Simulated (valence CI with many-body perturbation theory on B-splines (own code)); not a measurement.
# Energy levels of Cm⁶⁵⁺

Level of theory: valence CI with perturbative core correlation (CI+MBPT): three valence electrons over a frozen Dirac-Fock core [Ar] 3d10, a basis of 11 s, 11 p, 9 d, 7 f, 5 g, 2 h, 1 i functions for each j, with the one-electron correlation potential Σ1, the two-electron term Σ2, the three-electron term Σ3, Breit, model QED; selected CI, second order for the rest (own B-spline code, finite nucleus).

No measured spectrum was set against this ion. As an estimate, large intervals hold to a few tenths of a per cent, small ones and those within an open d or f shell to about a per cent.

Levels 46 to 71 of 71, with energies above the lowest level, (4s^2 4p1/2) J=1/2. "Leading %" is the weight of the configuration and term that name the level; weights of strongly mixed levels are sums over their largest components and can fall short. In the jj column 3d3/2^4 stands for four electrons in 3d with j = 3/2. Lifetimes count E1, E2, E3, M1 and M2 decay at the calculated energies, and are blank where another channel may lead or the interval is too uncertain; long ones can be off by a factor of two.

| No. | Configuration | Term | J | E (× 10³ cm⁻¹) | Leading % | Leading jj | g | Lifetime |
| --- | --- | --- | --- | --- | --- | --- | --- | --- |
| 46 | 4s 4p 4d | 2F° | 7/2 | 10241 | 56 | 4s 4p3/2 4d5/2 (97 %) | 1.239 | 555 fs |
| 47 | 4s 4p 4d | 2D° | 3/2 | 10255 | 44 | 4s 4p3/2 4d5/2 (95 %) | 1.132 | 538 fs |
| 48 | 4s 4p 4d | 2F° | 7/2 | 10335 | 65 | 4s 4p3/2 4d5/2 (99 %) | 1.219 | 154 fs |
| 49 | 4s 4p 4d | 2P° | 1/2 | 10385 | 84 | 4s 4p3/2 4d5/2 (97 %) | 0.729 | 610 fs |
| 50 | 4p2 4f | 2F° | 5/2 | 10405 | 40 | 4p1/2^2 4f5/2 (98 %) | 0.850 | 889 fs |
| 51 | 4s 4p 4d | 2P° | 3/2 | 10431 | 74 | 4s 4p3/2 4d5/2 (99 %) | 1.306 | 145 fs |
| 52 | 4s 4p 4d | 2D° | 5/2 | 10469 | 60 | 4s 4p3/2 4d5/2 (96 %) | 1.108 | 137 fs |
| 53 | 4p2 4f | 2F° | 7/2 | 10628 | 37 | 4p1/2^2 4f7/2 (99 %) | 1.135 | 1.63 ps |
| 54 | 4p2 4d | 2F | 5/2 | 10789 | 49 | 4p1/2 4p3/2 4d3/2 (97 %) | 0.951 | 284 fs |
| 55 | 4p2 4d | 4F | 3/2 | 10816 | 41 | 4p1/2 4p3/2 4d3/2 (99 %) | 0.900 | 205 fs |
| 56 | 4p2 4d | 4D | 1/2 | 10821 | 81 | 4p1/2 4p3/2 4d3/2 (99 %) | 0.169 | 206 fs |
| 57 | 4p2 4d | 2G | 7/2 | 10871 | 54 | 4p1/2 4p3/2 4d3/2 (97 %) | 1.017 | 212 fs |
| 58 | 4p2 4d | 2D | 3/2 | 11015 | 41 | 4p1/2 4p3/2 4d3/2 (96 %) | 1.157 | 82.1 fs |
| 59 | 4p2 4d | 2D | 5/2 | 11029 | 36 | 4p1/2 4p3/2 4d3/2 (94 %) | 1.147 | 86.7 fs |
| 60 | 4p2 4d | 2P | 1/2 | 11036 | 37 | 4p1/2 4p3/2 4d3/2 (95 %) | 1.702 | 92.6 fs |
| 61 | 4p2 4d | 4D | 7/2 | 11457 | 49 | 4p1/2 4p3/2 4d5/2 (99 %) | 1.304 | 222 fs |
| 62 | 4s 4d2 | 4F | 3/2 | 11477 | 74 | 4s 4d3/2^2 (95 %) | 0.521 | 74.4 fs |
| 63 | 4p2 4d | 2G | 9/2 | 11495 | 62 | 4p1/2 4p3/2 4d5/2 (95 %) | 1.175 | 345 fs |
| 64 | 4p2 4d | 2P | 3/2 | 11532 | 49 | 4p1/2 4p3/2 4d5/2 (97 %) | 1.325 | 212 fs |
| 65 | 4p2 4d | 2F | 5/2 | 11537 | 18 | 4p1/2 4p3/2 4d5/2 (59 %) | 1.089 | 134 fs |
| 66 | 4s 4d2 | 4F | 5/2 | 11563 | 26 | 4s 4d3/2^2 (57 %) | 1.074 | 82.1 fs |
| 67 | 4s 4d2 | 4P | 1/2 | 11630 | 54 | 4s 4d3/2^2 (94 %) | 2.179 | 69.3 fs |
| 68 | 4p2 4d | 4P | 5/2 | 11655 | 42 | 4p1/2 4p3/2 4d5/2 (96 %) | 1.277 | 173 fs |
| 69 | 4p2 4d | 2F | 7/2 | 11656 | 62 | 4p1/2 4p3/2 4d5/2 (92 %) | 1.125 | 225 fs |
| 70 | 4p2 4d | 2D | 3/2 | 11700 | 60 | 4p1/2 4p3/2 4d5/2 (95 %) | 0.925 | 204 fs |
| 71 | 4p2 4d | 2P | 1/2 | 11703 | 53 | 4p1/2 4p3/2 4d5/2 (95 %) | 1.207 | 240 fs |

Timing: the run behind this took 1.9 min on one thread of AMD EPYC 7B13 (Zen 3). The host was shared, so the time is rough.
